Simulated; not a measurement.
Reactions of `C[SiH]([SiH3])[SiH3]`.

Computed with an electronic-structure code on PBE0-D4/def2-TZVP structures; ΔE is electronic, products minus reactants. CCSD(T)/CBS is the MP2 limit (def2-TZVPP, def2-QZVPP) plus CCSD(T) − MP2 in def2-TZVPP, frozen cores. This one scheme is used for every species. Functionals use def2-TZVPP. B3LYP here is the variant with VWN-RPA as its local correlation; programs differ in this. Elements past krypton have def2 core potentials. For Sb outer-core shells are correlated without core-valence functions, which leaves a few kJ/mol of doubt a bond. Each species was taken in one conformer, which may not be the lowest.

```csv
reaction,ωB97M-V (kJ/mol),B3LYP-D4 (kJ/mol),CCSD/CBS(def2) (kJ/mol),PBE-D4 (kJ/mol)
`C[SiH]([SiH3])[SiH3]` + `[NH2][AlH2]` → `C[SiH]([SiH3])[NH][AlH2]` + SiH₄,-52,-48,-50,-30
`C[SiH]([SiH3])[SiH3]` + `[CH3][SbH][SiH3]` → `C[CH2][SbH][SiH3]` + `[SiH3][SiH2][SiH3]`,46,44,42,44
`C[SiH]([SiH3])[SiH3]` + CH₃OH → `CO[SiH](C)[SiH3]` + SiH₄,-88,-86,-86,-62
`C[SiH]([SiH3])[SiH3]` + H₂O → `C[SiH](O)[SiH3]` + SiH₄,-85,-81,-81,-59
`C[SiH]([SiH3])[SiH3]` + `[NH2][Al]([OH])[OH]` → `C[NH][Al]([OH])[OH]` + `[SiH3][SiH2][SiH3]`,82,78,81,79
`C[SiH]([SiH3])[SiH3]` + NH₃ → `N[SiH]([SiH3])[SiH3]` + CH₄,-43,-46,-43,-38
```

Question: Give the CCSD(T)/CBS values in the same order. (An estimate is asked.)

Answer: the program gave: -49, 42, -83, -77, 82, -42 kJ/mol.

Largest T1 diagnostic: 0.013, for `[SiH3][SiH2][SiH3]`.

Wall times of runs on species here (3 to 15 atoms): PBE0-D4/def2-TZVPP single point (16 runs), 0.2 to 6.5 s each on 2 to 4 threads, plus one NVIDIA H100 GPU for 2 of the runs; PBE0-D4/def2-TZVP vibrational analysis (13 runs), 0.8 s to 3.7 min each on 2 to 4 threads. They ran on various AMD EPYC, Arm Neoverse and Intel Xeon processors (where recorded). Some hosts and some GPUs were shared with other jobs. The program was a development build.
